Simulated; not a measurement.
`F/C=C/Br` and `F/C=[CH]/[AlH2]` differ in one atom or group.

PBE0-D4/def2-TZVP geometries, multiplicity 1.

Scalar relativity is left out up to krypton.

| property | `F/C=C/Br` |
| --- | --- |
| LUMO energy (PBE0/def2-TZVPP) / eV | -0.25 |
| LUMO energy (ωB97M-V/def2-TZVPP) / eV | 1.91 |
| HOMO energy (PBE0/def2-TZVPP) / eV | -7.34 |
| HOMO energy (B3LYP/def2-TZVPP) / eV | -7.12 |
| LUMO energy (B3LYP/def2-TZVPP) / eV | -0.51 |
| size of the dipole moment (B3LYP/def2-TZVPP) / D | 0.18 |

Question: Give the same properties after the change, and the shifts. (An estimate is asked.)

Answer: the program gave:
```tsv
property	`F/C=[CH]/[AlH2]`	shift
LUMO energy (PBE0/def2-TZVPP) / eV	-1.67	-1.42
LUMO energy (ωB97M-V/def2-TZVPP) / eV	0.02	-1.89
HOMO energy (PBE0/def2-TZVPP) / eV	-8.01	-0.67
HOMO energy (B3LYP/def2-TZVPP) / eV	-7.77	-0.65
LUMO energy (B3LYP/def2-TZVPP) / eV	-1.89	-1.38
size of the dipole moment (B3LYP/def2-TZVPP) / D	0.50	0.32
```

With PBE0 the HOMO falls by 0.67 eV and the LUMO falls by 1.42 eV, so the gap narrows by about 0.75 eV. PBE moves the HOMO by -0.71 eV and ωB97M-V by -0.72 eV. The zero-point energy changes by 33.8 kJ/mol with +6 modes. Dipoles are sizes alone; their direction can turn.

B3LYP here is the variant with VWN-RPA as its local correlation; programs differ in this.

Spin–orbit coupling is left out; it splits and shifts lone-pair levels of the heavy atoms by tenths of an eV.

Positive LUMOs are unbound, so they and the gaps depend on the basis.

Wall-clock times of runs on species here (6 to 8 atoms): PBE0-D4/def2-TZVPP single point (2 runs), 3.6 to 4.3 s each; B97M-V/def2-TZVPP single point (2 runs), 11 to 14 s each; wB97M-V/def2-TZVPP single point (2 runs), 11 to 17 s each; PBE0-D4/def2-TZVP relaxation (2 runs), 26 to 37 s each; PBE0-D4/def2-TZVP vibrational analysis (2 runs), 92 s to 2.6 min each. They ran on 2 threads of Arm Neoverse N1 or Arm Neoverse V1. The hosts were shared, so the times are rough. The program was a development build.
